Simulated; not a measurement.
Gas-phase electronic energies from the program, PBE0-D4/def2-TZVP geometries. CCSD(T)/CBS is the MP2 limit (def2-TZVPP, def2-QZVPP) plus CCSD(T) − MP2 in def2-TZVPP, frozen cores. This one scheme is used for every species. Functionals use def2-TZVPP. HSE06 is defined as in plane-wave codes. For Ge outer-core shells are correlated without core-valence functions, which leaves a few kJ/mol of doubt a bond. Scalar relativity is left out up to krypton. One conformer a species, not always the lowest.

Consider the formal hydrolysis of a Ge–O bond: `[CH3][Ge][O][SiH3]` + H₂O → `[CH3][Ge][OH]` + `O[SiH3]`.

`[CH3][Ge][O][SiH3]`:

```xyz
10

C    -0.109   -0.211    2.258
Ge    0.239    1.138    0.847
O     0.012   -0.016   -0.514
Si    0.085    0.112   -2.147
H    -1.115   -0.620    2.117
H    -0.025    0.202    3.265
H     0.597   -1.039    2.143
H    -1.223   -0.282   -2.734
H     0.397    1.509   -2.563
H     1.142   -0.793   -2.670
```

H₂O:

Cartesian coordinates in Å:
```
O -0.373 -0.103 0.044
H 0.246 0.154 0.730
H 0.127 -0.050 -0.774
```

`[CH3][Ge][OH]`:

Z-matrix (Å, degrees):
```
C
Ge 1 2.003
H 1 1.092 2 112.4
H 1 1.096 2 109.8 3 120.8
H 1 1.096 2 109.8 3 -120.8
O 2 1.791 1 97.5 3 -180.0
H 6 0.962 2 114.7 1 0.0
```

`O[SiH3]`:

```xyz
6

O     0.906    0.758   -0.497
Si   -0.145   -0.261    0.259
H     0.594    1.231   -1.269
H    -1.347    0.461    0.759
H     0.602   -0.843    1.397
H    -0.609   -1.346   -0.650
```

Q: Is it downhill or uphill in electronic energy at CCSD(T)/CBS, and by how much? (Estimate.)

A: The calculation gave: Uphill: ΔE = +17.0 kJ/mol.

Q: What do these levels give: BLYP-D4, HSE06-D4, BHLYP-D4, ωB97X-V, PBE-QIDH, revPBE, r2SCAN, BHLYP, MP2/def2-SVP, MP2/def2-TZVPP, CCSD/def2-TZVPP, MP2/def2-QZVPP? (Best estimate.)

A: Computed: BLYP-D4 12.4, HSE06-D4 12.7, BHLYP-D4 18.2, ωB97X-V 11.2, PBE-QIDH 13.5, revPBE 4.8, r2SCAN 9.2, BHLYP 11.1, MP2/def2-SVP 17.3, MP2/def2-TZVPP 16.1, CCSD/def2-TZVPP 15.1, MP2/def2-QZVPP 17.6 kJ/mol.

Largest T1 diagnostic among the species: 0.014.

From PBE to PBE0 (25 % exact exchange), in def2-TZVPP and without D4, ΔE moves by +3.4 kJ/mol. The D4 term adds +6.4 kJ/mol with B3LYP and +3.7 kJ/mol with PBE0; it sums over pairs of atoms, weighted by their polarisabilities, and B3LYP, whose exchange is more repulsive, gets the larger term. Leaving LDA and LC-ωPBE aside and taking each functional with its dispersion term where it has one, the values, not all of them listed here, spread over 8.6 kJ/mol, from PBE-D4 to BHLYP-D4.

B3LYP here is the variant with VWN-RPA as its local correlation; programs differ in this.

Wall-clock times of runs on species here (3 to 10 atoms): BLYP-D4/def2-TZVPP single point (4 runs), 0.2 to 4.7 s each on 2 threads; PBE0-D4/def2-TZVPP single point (4 runs), 0.2 to 6.5 s each on 2 threads; CCSD(T)/def2-SVP single point (4 runs), 0.15 to 15 s each on 2 threads; wB97X-V/def2-TZVPP single point (4 runs), 0.5 to 16 s each on 2 threads; MP2/def2-QZVPP single point (2 runs), 4.3 to 11 s each on 2 threads, plus one NVIDIA H100 GPU for one of the runs; PBE0-D4/def2-TZVP vibrational analysis (4 runs), 0.8 s to 7.9 min each on 2 threads. The processor wasn't recorded. Some GPUs were shared, so the times are rough. The program was a development build.
